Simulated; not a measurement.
Consider the ligand exchange at the Si–C bond: `[SiH3][C](=S)[GeH3]` + `C[N](C)[Y]([OH])[OH]` → `C[N](C)[Y]([OH])[O][SiH3]` + `S=[CH][GeH3]`.

Computed with an electronic-structure code on PBE0-D4/def2-TZVP structures; ΔE is electronic, products minus reactants. CCSD(T)/CBS is the MP2 limit (def2-TZVPP, def2-QZVPP) plus CCSD(T) − MP2 in def2-TZVPP, frozen cores. Functionals use def2-TZVPP. B3LYP here is the variant with VWN-RPA as its local correlation; programs differ in this. def2 core potentials past Kr. For Ge, Y outer-core shells are correlated without core-valence functions, which leaves a few kJ/mol of doubt a bond. Scalar relativity is left out up to krypton. One conformer a species, not always the lowest.

```csv
level,ΔE (kJ/mol),difference from CCSD(T)/CBS
PBE-D4,-100.3,14.5
r2SCAN-D4,-115.1,-0.3
PBE0-D4,-108.5,6.3
B3LYP-D4,-115.3,-0.5
ωB97X-V,-116.9,-2.1
ωB97M-V,-115.1,-0.3
B2PLYP,-120.8,-6.0
PBE,-104.2,10.6
r2SCAN,-115.7,-0.9
PBE0,-111.8,3.0
B3LYP,-121.9,-7.1
HF/def2-TZVPP,-145.6,-30.8
MP2/def2-TZVPP,-115.3,-0.5
SCS-MP2/def2-TZVPP,-121.4,-6.6
CCSD/def2-TZVPP,-122.7,-7.9
CCSD(T)/def2-TZVPP,-118.0,-3.2
HF/def2-QZVPP,-147.9,-33.1
MP2/def2-QZVPP,-114.3,0.5
SCS-MP2/def2-QZVPP,-120.4,-5.6
HF/CBS(def2),-148.3,-33.5
MP2/CBS(def2),-112.1,2.7
CCSD/CBS(def2),-119.5,-4.7
CCSD(T)/CBS,-114.8,0
```

Largest T1 diagnostic among the species: 0.014.

The D4 term adds +6.6 kJ/mol with B3LYP and +3.3 kJ/mol with PBE0; it sums over pairs of atoms, weighted by their polarisabilities, and B3LYP, whose exchange is more repulsive, gets the larger term. In def2-TZVPP, CCSD(T) changes the Hartree–Fock value by +27.6 kJ/mol (the triples alone add +4.7 kJ/mol) and MP2 changes it by +30.3 kJ/mol.

CCSD(T)/CBS has its own doubt, a few kJ/mol and more with outer-core shells, so smaller differences from it don't rank the levels.

Wall-clock times of runs on species here (7 to 17 atoms): PBE0-D4/def2-TZVPP single point (4 runs), 1.8 to 4 s each on 2 to 4 threads, plus one NVIDIA H100 GPU for 2 of the runs; PBE0-D4/def2-TZVP vibrational analysis (2 runs), 77 s to 1.7 min each on 2 threads, plus one NVIDIA H100 GPU for one of the runs. They ran on AMD EPYC 7R13 or Arm Neoverse V1. The hosts and some GPUs were shared, and the program was a development build.
